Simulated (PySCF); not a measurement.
Bonds: Mo1-C2, Mo1-C3, Mo1-C8, Mo1-C9, Mo1-C14, Mo1-C15, Mo1-C20, Mo1-C22, Mo1-C24, C2-C3, C8-C9, C14-C15, C20-O21, C22-O23, C24-O25. C2 carries H4, H5; C3 carries H6, H7; C8 carries H10, H11; C9 carries H12, H13; C14 carries H16, H17; C15 carries H18, H19.

Geometry: PBE0-D3(BJ)/def2-SVP; GIAO absolute shieldings from PySCF 2.14, gas phase, scalar relativity only through the core potential, averaged over equivalent atoms.

At PBE0/pcSseg-1 (def2-TZVP on Mo) (304 basis functions):
| atoms | σ (ppm) |
| --- | --- |
| C20 | -47.8 |
| C22/C24 | -45.8 |
| C14/C15 | 98.9 |
| C2/C3/C8/C9 | 133.0 |
| H16/H17/H18/H19 | 27.97 |
| H4/H5/H6/H7/H10/H11/H12/H13 | 29.40 |
| O21 | -94.6 |
| O23/O25 | -94.2 |

**Question.** What do these become at B3LYP/pcSseg-1 (def2-TZVP on Mo)?

**Answer.** 
```json
{"atoms": "C20", "σ at B3LYP/pcSseg-1 (def2-TZVP on Mo)": "-53.9", "change": "-6.1"}
{"atoms": "C22/C24", "σ at B3LYP/pcSseg-1 (def2-TZVP on Mo)": "-51.0", "change": "-5.2"}
{"atoms": "C14/C15", "σ at B3LYP/pcSseg-1 (def2-TZVP on Mo)": "92.1", "change": "-6.8"}
{"atoms": "C2/C3/C8/C9", "σ at B3LYP/pcSseg-1 (def2-TZVP on Mo)": "125.9", "change": "-7.1"}
{"atoms": "H16/H17/H18/H19", "σ at B3LYP/pcSseg-1 (def2-TZVP on Mo)": "28.12", "change": "+0.15"}
{"atoms": "H4/H5/H6/H7/H10/H11/H12/H13", "σ at B3LYP/pcSseg-1 (def2-TZVP on Mo)": "29.52", "change": "+0.12"}
{"atoms": "O21", "σ at B3LYP/pcSseg-1 (def2-TZVP on Mo)": "-97.2", "change": "-2.6"}
{"atoms": "O23/O25", "σ at B3LYP/pcSseg-1 (def2-TZVP on Mo)": "-95.5", "change": "-1.3"}
```

The largest change is at C2/C3/C8/C9 (carbon bonded to C, Mo, 2 H). Cost: 304 basis functions. The order of the carbon signals is the same at both levels.

Mo is described by an effective core potential, so it has no shielding of its own here; spin–orbit effects on the atoms bonded to it, which can be large, are absent, and the values of these neighbours are rough.

Wall times with 25 atoms in the input: B3LYP/pcSseg-1 Mo:def2-TZVP NMR shielding, 58 s; PBE0/pcSseg-1 Mo:def2-TZVP NMR shielding, 73 s. They ran on 2 threads of AMD EPYC 9R45. Each time covers all that its run computed. The hosts were shared, so the times are rough.
